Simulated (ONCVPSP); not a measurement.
Scattering properties, ONCV potential for iron (Fe)

ONCVPSP 4.0.1 input, shortened (lines: element, Z, core and valence counts, functional; n l f; lmax; l rc ep ncon nbas qcut; lloc lpopt rc5 dvloc0; l nproj debl; icmod fcfact rcfact), PBEsol, scalar-relativistic:

```
  Fe 26.00    5    2  -116133      upf
    1    0    2.00
    2    0    2.00
    2    1    6.00
    3    0    2.00
    3    1    6.00
    3    2    7.00
    4    0    1.00
    2
    0    1.90    0.00    3    6    3.60
    1    2.05    0.26    4    9    4.50
    2    1.25    0.00    4    9   13.60
    4    3    1.00    0.00
    0    2    3.70
    1    3    1.20
    2    2    2.50
    3    5.00    1.00
```

The phase is arctan(r·R′/R) of the radial function R(r), unwrapped; energies in Ha, scanned from -2 to 5 Ha. A pole is an energy at which the radial function vanishes at the test radius. The pseudo phase is shifted by a multiple of π to meet the all-electron one at the reference energy, and phase errors are pseudo minus all-electron; the curves can meet again beyond the range given. Levels narrower than the energy grid can be missing from the lists of poles.

A narrow feature of the pseudo curve, probably an extra level, lies near 0.00 Ha in the s channel; the grid steps over it, so the window and error are not given (n/a).

Question: For each channel, where are the poles, and over which energies does the pseudopotential scatter like the atom?

Answer:

```
channel  radius (bohr)  reference energy (Ha)  poles, all-electron  poles, pseudo  unbroken range about the reference energy with phases within 0.05 rad  phase error 1 Ha above the reference energy (rad)
      s           1.93                  -0.16                 2.82           2.82                                                                    n/a                                                n/a
      p           2.08                   0.26                 2.73           2.73                                                            -1.8 to 4.8                                             +0.000
      d           1.27                  -0.14                 1.13           1.13                                                        the whole range                                             +0.000
```

Note: ghosts flagged at negative energy: p at -67.4 eV; GHOST(+) flagged for s at 0.96 eV. A true bound ghost makes a file unfit for plane-wave use.

Phases in the p channel:

```
E (Ha)  all-electron  pseudo
 -1.98         1.539   1.337
 -1.62         1.294   1.268
 -1.26         1.205   1.197
 -0.90         1.103   1.100
 -0.54         0.941   0.940
 -0.18         0.627   0.626
  0.18        -0.011  -0.011
  0.54        -0.725  -0.725
  0.90        -1.105  -1.105
  1.26        -1.292  -1.292
  1.62        -1.399  -1.399
  1.98        -1.470  -1.470
  2.34        -1.524  -1.524
  2.70        -1.568  -1.568
  3.06        -1.608  -1.608
  3.42        -1.649  -1.649
  3.78        -1.695  -1.696
  4.14        -1.754  -1.758
  4.50        -1.843  -1.859
  4.86        -2.007  -2.084
```

The ONCVPSP run behind this took 3.9 s of wall time on one thread (processor not recorded).
